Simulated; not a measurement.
The numbers below are computed, except where a source is named.
Rh37+, 8 electrons, occupied as [He] 2s2 2p4 (the NIST ground configuration).

Code: a radial shooting solver on a logarithmic mesh with Libxc functionals. Model: Dirac Kohn-Sham, PBE, spin-unpolarised, spherical densities, finite nucleus; open shells fill j = l - 1/2 first; Fermi nuclear charge, rms radius 4.4945 fm.

Energy parts (hartree):
total: -3383.82505
kinetic: 3569.89162
electron-nucleus: -7202.40087
Hartree: 311.05463
exchange-correlation: -62.37042

Orbitals (lengths in bohr, moments of r in powers of bohr):
| orbital | occ. | eigenvalue (hartree) | <r^2> |
|---|---|---|---|
| 1s1/2 | 2 | -941.9772 | 0.001431 |
| 2s1/2 | 2 | -207.5730 | 0.02195 |
| 2p1/2 | 2 | -200.8124 | 0.01620 |
| 2p3/2 | 2 | -195.0043 | 0.01734 |

The highest occupied level is 2p3/2 at -5306.3 eV. The density falls to 0.001 e/bohr^3 at r = 0.49 bohr. For comparison, the ionisation energy in NIST's Atomic Spectra Database is 5406 eV (semi-empirical). In exact Kohn-Sham theory the highest level is minus the ionisation energy, but local and semilocal functionals leave it too shallow, through self-interaction and a potential that decays too fast; potentials with the right tail come closer. Summed over all electrons, <r^2> = 0.1138 bohr^2, which gives a Langevin (diamagnetic) susceptibility term of -0.0902 x 10^-6 cm^3/mol.

Beside tabulated values, note that spin-unpolarised runs miss the spin-polarisation part of the exchange energy of open shells.

The calculation behind this took 0.03 s (wall time) on one thread (processor not recorded).
